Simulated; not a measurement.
Reactions of `O=C[NH][GeH3]`.

Computed with an electronic-structure code on PBE0-D4/def2-TZVP structures; ΔE is electronic, products minus reactants. CCSD(T)/CBS adds triple-zeta CCSD(T) − MP2 to the extrapolated MP2 energy (def2 sets, frozen cores). Functionals use def2-TZVPP. For Ge outer-core shells are correlated without core-valence functions, which leaves a few kJ/mol of doubt a bond. Scalar relativity is left out up to krypton. One conformer a species, not always the lowest.

```csv
reaction,CCSD(T)/CBS(def2) (kcal/mol)
`O=C[NH][GeH3]` + `CB([SiH3])Cl` → `C[B](Cl)[GeH3]` + `O=CN[SiH3]`,-11.4
`O=C[NH][GeH3]` + `[SiH3]C1C=N1` → `[GeH3][CH]1C=N1` + `O=CN[SiH3]`,-5.9
`O=C[NH][GeH3]` + `O[SiH2]OC(O)F` → `OC(F)[O][GeH3]` + `O=CN[SiH2]O`,?
`O=C[NH][GeH3]` + `[SiH3][SiH2][SiH2][SiH3]` → `[SiH3][SiH2][SiH2][GeH3]` + `O=CN[SiH3]`,-12.3
```

(1) Fill in the missing values. (Estimate.)

Largest T1 diagnostic: 0.015, for `O=CN[SiH3]`.

## Answers

(1) The program gave: `O=C[NH][GeH3]` + `O[SiH2]OC(O)F` → `OC(F)[O][GeH3]` + `O=CN[SiH2]O`: +5.3 kcal/mol.

Wall-clock times of runs on species here: PBE0-D4/def2-TZVP vibrational analysis (8 runs), 98 s to 7.9 min each. They ran on 2 to 8 threads of Arm Neoverse V1 or Arm Neoverse V2 (where recorded). Some shared hosts; development build.
